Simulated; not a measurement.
Reactions of `C#C[SiH](F)CF`.

Gas-phase electronic energies from the program, PBE0-D4/def2-TZVP geometries. CBS: MP2 limit from def2 TZ/QZ plus the TZ coupled-cluster correction, frozen cores. This one scheme is used for every species. DFT in def2-TZVPP. For Ge outer-core shells are correlated without core-valence functions, which leaves a few kJ/mol of doubt a bond. Scalar relativity is left out up to krypton. Each species was taken in one conformer, which may not be the lowest.

```json
{"reaction": "`C#C[SiH](F)CF` + CH₃NH₂ → `C#CNC` + `FC[SiH2]F`", "B2PLYP (kcal/mol)": "19.8"}
{"reaction": "`C#C[SiH](F)CF` + `CBC` → `CBCCF` + `C#C[SiH2]F`", "B2PLYP (kcal/mol)": "3.5"}
{"reaction": "`C#C[SiH](F)CF` + CH₄ → `C[SiH](F)CF` + acetylene", "B2PLYP (kcal/mol)": "9.8"}
{"reaction": "`C#C[SiH](F)CF` + `[F][GeH]([F])[Cl]` → `C#[C][Ge]([F])([F])[Cl]` + `FC[SiH2]F`", "B2PLYP (kcal/mol)": "7.5"}
{"reaction": "`C#C[SiH](F)CF` + `[NH2][AlH2]` → `FC[NH][AlH2]` + `C#C[SiH2]F`", "B2PLYP (kcal/mol)": "3.9"}
```

Task: Give the CCSD(T)/CBS values in the same order. (Estimate.)

Result: the program gave: 22.1, 3.0, 8.9, 7.4, 4.7 kcal/mol.

Largest T1 diagnostic: 0.013, for `C#C`.

Wall-clock times of runs on species here (4 to 13 atoms): PBE0-D4/def2-TZVPP single point (14 runs), 0.25 to 4.2 s each; PBE0-D4/def2-TZVP vibrational analysis (12 runs), 1.7 s to 4.4 min each. They ran on 2 to 4 threads of various Arm Neoverse and Intel Xeon processors (where recorded). Some hosts were shared, and the program was a development build.
